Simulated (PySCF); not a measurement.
Computed with PBE-D3(BJ)/def2-TZVP // PBE-D3(BJ)/def2-SVP (PySCF 2.14.0). Isolated molecules, 0 K electronic values unless said otherwise. One relaxed conformer stands for a flexible species; it need not be the lowest. 

Reference species: [Zr(N(CH3)2)(Br)3] (neutral, multiplicity 1).

```
Property                                                         Value
------------------------------------------------------------  --------
LUMO                                                          -3.07 eV
mean distance from the central atom to its bonded neighbours   2.484 Å
```

Changed species: [Zr(N(CH3)2)3(Br)] (1 of 4 N(CH3)2 replaced by Br; the reference has 3 of 4 N(CH3)2 replaced by Br).

Give the shifts of the LUMO and mean distance from the central atom to its bonded neighbours.

the LUMO increases by 1.87 eV, to -1.20 eV; the mean distance from the central atom to its bonded neighbours rises by 0.011 Å, to 2.495 Å.
